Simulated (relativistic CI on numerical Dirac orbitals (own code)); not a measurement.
One change at a time: Ac XV

Base calculation: Dirac-Coulomb-Breit CI, orbitals from a KLI potential per configuration, model QED, unscaled Slater integrals.

Configuration list (outside the closed core [Kr] 4d10 4f14): 5s2 5p6 5d7, 5s2 5p6 5d6 5f, 5s2 5p5 5d8, 5s2 5p6 5d6 6s, 5s2 5p6 5d6 6p, 5s2 5p6 5d6 5g, 5s 5p6 5d8, 5s2 5p5 5d7 5f, 5s2 5p6 5d5 5f 6s, 5s2 5p6 5d5 6s 6p, 5s2 5p6 5d6 6d, 5s2 5p6 5d6 7s, 5s2 5p5 5d7 5g, 5s2 5p5 5d7 6s, 5s 5p6 5d7 5f, 5s2 5p6 5d6 7p, 5s2 5p6 5d6 6f, 5s2 5p6 5d6 8s, 5s2 5p6 5d6 8p, 5s2 5p6 5d6 7f, 5s2 5p6 5d5 6s2, 5s2 5p6 5d4 5f 6s2, 5s2 5p6 5d4 6s2 6p, 5s2 5p6 5d4 5g 6s2, 5p6 5d9, 5p5 5d10, 5p6 5d8 6s, 5p5 5d9 6s. Double excitations out of closed p, d and f shells are left out; levels of such configurations are missing from the list, as are those of other unlisted configurations, and high levels can miss mixing partners. These lack a partner that the ground configuration has and come out too high: 5s2 5p5 5d7 5f, 5s2 5p5 5d7 5g.

The lowest level and the first level of each name with at least 55 % of one term (blank where a level has no safe partner in the second run):

| Level | Base (cm⁻¹) | Shift (cm⁻¹) |
| --- | --- | --- |
| 5s2 5p6 5d7 4F_9/2 | 0 | 0 |
| 5s2 5p6 5d7 4F_7/2 | 50466 | -2 |
| 5s2 5p6 5d7 4P_5/2 | 68037 | +7 |
| 5s2 5p6 5d7 4P_1/2 | 73221 | +6 |
| 5s2 5p6 5d7 2H_11/2 | 77047 | +5 |
| 5s2 5p6 5d7 2G_7/2 | 85491 | +7 |
| 5s2 5p6 5d7 2F_5/2 | 95818 | +18 |
| 5s2 5p6 5d7 2D_3/2 | 128032 | +10 |
| 5s2 5p6 5d7 2H_9/2 | 130079 | +2 |
| 5s2 5p6 5d7 2P_1/2 | 130399 | +4 |
| 5s2 5p6 5d7 2F_7/2 | 137503 | +9 |
| 5s2 5p6 5d6 6s 6D_7/2 | 614219 | +7252 |
| 5s2 5p6 5d6 6s 4H_13/2 | 638575 | +7253 |
| 5s2 5p6 5d6 6s 4P_1/2 | 669344 | +7256 |
| 5s2 5p6 5d6 6s 2I_13/2 | 703744 | +7254 |
| 5s2 5p6 5d6 6s 2I_11/2 | 708872 | +7256 |

At this charge energies of transitions that change n are usually good to better than 1 %, and those within a shell (Δn = 0) to a few per cent. Terms inside the open d or f shell come out 10 to 20 % too wide with unscaled integrals. Levels and lines within the n = 5 or 6 shells can be off by up to 10 % or somewhat more, and those that change n by about 2 %, since core polarisation is missing.

Q: One thing was changed in a second run, which moved the levels as shown. Which?
A. P86 correlation estimate
B. only the first configuration
C. configuration mixing switched off
D. Breit term removed
E. QED terms removed

A: A. P86 correlation estimate. A correlation estimate moves all levels of a configuration together before mixing; mixed levels move by a weighted share.

LS names give the leading component of a level, which can be under half, so a name can repeat, a term be missing and a line seem to break the LS rules.

Time and hardware: two timed runs behind this needed 9.9 s of wall time each, on one thread of Arm Neoverse V1. The hosts were shared, so the times are rough.
